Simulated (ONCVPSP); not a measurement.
## Zn (Z = 30): excitation energies, all-electron against ONCV

- Element: zinc
- Generator: ONCVPSP 4.0.1
- Type: optimised norm-conserving Vanderbilt (ONCV)
- Functional: LDA (Perdew-Zunger)
- Relativity: scalar-relativistic
- Frozen core: [Ne]
- Valence charge: 20
- Reference configuration: 3s2 3p6 3d10 4s1 4p1
- Partial waves: 3s+4s: rc 1.20 bohr, ncon 4, nbas 8, qcut 7.5 1/bohr, 3 projectors, debl 1.4 Ha; 3p+4p: rc 0.95 bohr, ncon 4, nbas 7, qcut 17.5 1/bohr, 2 projectors; 3d: rc 1.25 bohr, ncon 4, nbas 9, qcut 15 1/bohr, 3 projectors, debl 2.6 Ha
- Local potential: polynomial inside 0.70 bohr (lpopt 5, dvloc0 6 Ha)
- Core correction: Teter function, fcfact 2.5, rcfact 1.35

Energies are relative to the spin-unpolarised reference configuration 3s2 3p6 3d10 4s1 4p1; without spin polarisation the order of configurations can differ from experiment. Not all tests gave a result: 1 of 4 tests not solved or not reliable.

| valence configuration | charge | ΔE all-electron (eV) | error AE − PS (meV) |
| --- | --- | --- | --- |
| 3s2 3p6 3d10 4s2 4p0 | 0 | -5.184 | +0.6 |
| 3s2 3p6 3d10 4s1 4p0 | +1 | 5.006 | -0.1 |
| 3s2 3p6 3d10 4s0 4p0 | +2 | 23.775 | +1.3 |

Levels in the configuration 3s2 3p6 3d10 4s1 4p0:

| level | all-electron (eV) | pseudo (eV) |
| --- | --- | --- |
| 3s | -138.376 | -138.369 |
| 3p | -93.024 | -93.019 |
| 3d | -20.118 | -20.121 |
| 4s | -14.348 | -14.346 |

The ONCVPSP run behind this took 7 s (wall time) on one thread (processor not recorded).
